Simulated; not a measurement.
Values are calculated unless marked as measured or tabulated.
Sb2+, 49 electrons, occupied as [Kr] 4d10 5s2 5p1 (the NIST ground configuration).

Code: a radial shooting solver on a logarithmic mesh with Libxc functionals. Model: non-relativistic Kohn-Sham, r2SCAN, spin-polarised, spherical densities, point nucleus; open shells are filled with parallel spins first (spin-orbit coupling, left out, can overturn this in heavy ions); meta-GGA in the generalised Kohn-Sham scheme; relativity is left out, which matters for an element this heavy.

Energy parts (Ry):
total: -12630.08715
kinetic: 12625.37724
electron-nucleus: -29946.64495
Hartree: 5022.66384
exchange-correlation: -331.48328

Orbitals (lengths in bohr, moments of r in powers of bohr; r(max) is where P^2 peaks; r(90%) holds 90 % of the orbital's charge):
orbital	occ.	eigenvalue (Ry)	r(90%)	<r>	r(max)	<1/r>
1s up	1	-2149.203	0.0530	0.02983	0.01975	50.47
1s down	1	-2149.199	0.0530	0.02983	0.01975	50.47
2s up	1	-321.7018	0.198	0.1286	0.1092	11.56
2s down	1	-321.7017	0.198	0.1286	0.1092	11.56
2p up	3	-301.2498	0.178	0.1097	0.08552	11.56
2p down	3	-301.2478	0.178	0.1097	0.08552	11.56
3s up	1	-64.41037	0.503	0.3431	0.3122	4.197
3s down	1	-64.40882	0.503	0.3431	0.3122	4.197
3p up	3	-55.88965	0.501	0.3342	0.2989	4.112
3p down	3	-55.88734	0.501	0.3342	0.2989	4.112
3d up	5	-40.14394	0.480	0.3056	0.2454	3.966
3d down	5	-40.14162	0.480	0.3056	0.2454	3.966
4s up	1	-11.76675	1.19	0.8217	0.7500	1.671
4s down	1	-11.76155	1.19	0.8219	0.7502	1.670
4p up	3	-8.85977	1.27	0.8658	0.7745	1.564
4p down	3	-8.85480	1.27	0.8658	0.7747	1.564
4d up	5	-4.00274	1.56	1.018	0.8424	1.304
4d down	5	-3.99357	1.56	1.014	0.8424	1.306
5s up	1	-2.13715	3.16	2.185	1.934	0.5863
5s down	1	-2.04222	3.13	2.165	1.919	0.5940
5p up	1	-1.51417	3.64	2.505	2.198	0.5057
5p down	0	-1.40475	3.56	2.460	2.184	0.5157
5d up	0	-0.67005	5.46	3.626	3.041	0.3525
5d down	0	-0.47983	4.59	3.190	2.839	0.3996

The highest occupied level is 5p up at -20.601 eV. The electron density at the nucleus is 9.344e+04 e/bohr^3. Summed over all electrons, <r^2> = 38.76 bohr^2, which gives a Langevin (diamagnetic) susceptibility term of -30.7 x 10^-6 cm^3/mol. The density falls to 0.001 e/bohr^3 at r = 3.93 bohr. Spin moment in Bohr magnetons: 1. The spin density at the nucleus is -0.7196 e/bohr^3 (1s -0.0866, 2s 0.0293, 3s 0.0442, 4s 0.1685, 5s -0.8749). For comparison, the ionisation energy in NIST's Atomic Spectra Database is 25.324 eV (measured). In exact Kohn-Sham theory the highest level is minus the ionisation energy, but local and semilocal functionals leave it too shallow, through self-interaction and a potential that decays too fast; potentials with the right tail come closer.

The run behind this took 0.27 s (wall time) on one thread (processor not recorded).
